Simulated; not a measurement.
Reactions of `[F][GeH]([F])[Cl]`.

Gas-phase electronic energies from the program, PBE0-D4/def2-TZVP geometries. CBS: MP2 limit from def2 TZ/QZ plus the TZ coupled-cluster correction, frozen cores. This one scheme is used for every species. DFT in def2-TZVPP. B3LYP here is the variant with VWN-RPA as its local correlation; programs differ in this. No spin–orbit coupling; open shells (•) take unrestricted orbitals. def2 core potentials past Kr. For Br, Ga, Ge, In outer-core shells are correlated without core-valence functions, which leaves a few kJ/mol of doubt a bond. Scalar relativity is left out up to krypton. Each species was taken in one conformer, which may not be the lowest.

```
                                                                                     reaction  ωB97M-V (kJ/mol)  B3LYP-D4 (kJ/mol)  PBE0-D4 (kJ/mol)
                      `[F][GeH]([F])[Cl]` + `Br[Si]Br` → `[F][Ge]([F])([Cl])[Br]` + `[SiH]Br`                78                 79                79
        `[F][GeH]([F])[Cl]` + `[F][In]([SH])[SH]` → `[F][GeH]([SH])[Cl]` + `[F][In]([F])[SH]`                56                 53                54
`[F][GeH]([F])[Cl]` + `[CH3][Ga]([NH2])[NH2]` → `[CH3][GeH]([F])[F]` + `[NH2][Ga]([NH2])[Cl]`               -62                -62               -62
                    `[F][GeH]([F])[Cl]` + `[F][GaH][F]` → `[F][GeH]([F])[F]` + `[F][GaH][Cl]`               -25                -24               -25
          `[F][GeH]([F])[Cl]` + `CC[SiH2]O[SiH3]` → `C[CH2][GeH]([F])[Cl]` + `F[SiH2]O[SiH3]`               -89                -89               -86
              `[F][GeH]([F])[Cl]` + `[SiH3]N[SiH3]` → `[F][GeH]([Cl])[N]([SiH3])[SiH3]` + H–F                34                 34                29
                                 `[F][GeH]([F])[Cl]` + `[SiH3]`• → `[F][Ge]([F])[Cl]`• + SiH₄               -40                -41               -30
                                      `[F][GeH]([F])[Cl]` + CH₃SH → `C[S][GeH]([F])[F]` + HCl                25                 22                21
        `[F][GeH]([F])[Cl]` + `N#C[Si](F)(F)C#N` → `N#[C][Ge]([F])([F])[Cl]` + `N#C[SiH](F)F`                27                 29                28
                                      `[F][GeH]([F])[Cl]` + CH₃OH → `C[O][GeH]([F])[F]` + HCl                25                 24                30
```

Q: Give the CCSD(T)/CBS values in the same order. (Best estimate.)

A: The calculation gave: 77, 55, -63, -26, -98, 21, -21, 20, 26, 20 kJ/mol.

Largest T1 diagnostic: 0.016, for `[F][In]([F])[SH]`.

Wall-clock times of runs on species here (2 to 15 atoms): PBE0-D4/def2-TZVPP single point (30 runs), 0.15 to 29 s each on 2 to 4 threads, plus one NVIDIA H100 GPU for 2 of the runs; B97M-V/def2-TZVPP single point (28 runs), 0.45 to 19 s each on 2 to 4 threads, plus one NVIDIA H100 GPU for one of the runs; PBE0-D4/def2-TZVP relaxation (30 runs), 0.65 to 92 s each on 2 to 4 threads, plus one NVIDIA H100 GPU for 3 of the runs; PBE0-D4/def2-TZVP vibrational analysis (28 runs), 1.2 s to 5.3 min each on 2 to 4 threads, plus one NVIDIA H100 GPU for one of the runs. They ran on various AMD EPYC, Arm Neoverse and Intel Xeon processors (where recorded). Some hosts and some GPUs were shared with other jobs. The program was a development build.
